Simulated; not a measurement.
Values are calculated unless marked as measured or tabulated.
Re II, 74 electrons, occupied as [Xe] 4f14 5d5 6s1. Level of theory: scalar-relativistic Kohn-Sham, PBE, spin-unpolarised, spherical densities, finite nucleus; Fermi nuclear charge, rms radius 5.3698 fm (a radial shooting solver on a logarithmic mesh with Libxc functionals).

Unscreened Slater integrals over Kohn-Sham orbitals (eV).

integral,value
"F0(6s,6s)",8.5603
"F0(6s,5d)",9.9318
"G2(6s,5d)",2.8141
"F0(6s,4f)",11.245
"G3(6s,4f)",0.31924
"F0(6s,5p)",10.653
"G1(6s,5p)",0.80435
"F0(5d,5d)",13.373
"F2(5d,5d)",6.7865
"F4(5d,5d)",4.4276
"F0(5d,4f)",17.586
"F2(5d,4f)",3.8482
"F4(5d,4f)",1.7702
"G1(5d,4f)",1.3944
"G3(5d,4f)",1.2308
"G5(5d,4f)",0.96312
"F0(5d,5p)",15.784
"F2(5d,5p)",7.4455
"G1(5d,5p)",8.7072
"G3(5d,5p)",5.3445
"F0(4f,4f)",43.173
"F2(4f,4f)",20.986
"F4(4f,4f)",13.265
"F6(4f,4f)",9.5717
"F0(4f,5p)",24.897
"F2(4f,5p)",7.8716
"G2(4f,5p)",3.3589
"G4(4f,5p)",2.7352
"F0(5p,5p)",20.286
"F2(5p,5p)",10.920

Derived for the open shells (J is the average intra-shell exchange parameter used in DFT+U). 5d: Racah B = F2/49 - 5 F4/441 = 0.08830 eV, C = 35 F4/441 = 0.3514 eV, C/B = 3.98, F4/F2 = 0.652, J = (F2 + F4)/14 = 0.8010 eV.

Run time: the run behind this took 0.23 s on one thread (processor not recorded).
